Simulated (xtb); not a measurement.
Cl2Ni, septet, geometry from GFN2-xTB of the parent state (such geometries of metal compounds can be far from the true shape) (another spin typed on purpose, not shown lowest).

Input for xtb:
```
$ xtb mol.xyz --gfn 1 --chrg 0 --uhf 6 --json

# file mol.xyz
3

Ni     0.00000000     0.00000000     0.00000000
Cl     0.00000000     0.00000000     1.93482584
Cl    -0.00000000    -0.00000000    -1.93482584
```

**Question.** Give the Mulliken partial charges in atom order at the level GFN1-xTB.

**Answer.** Ni1 -0.02, Cl2 0.01, Cl3 0.01
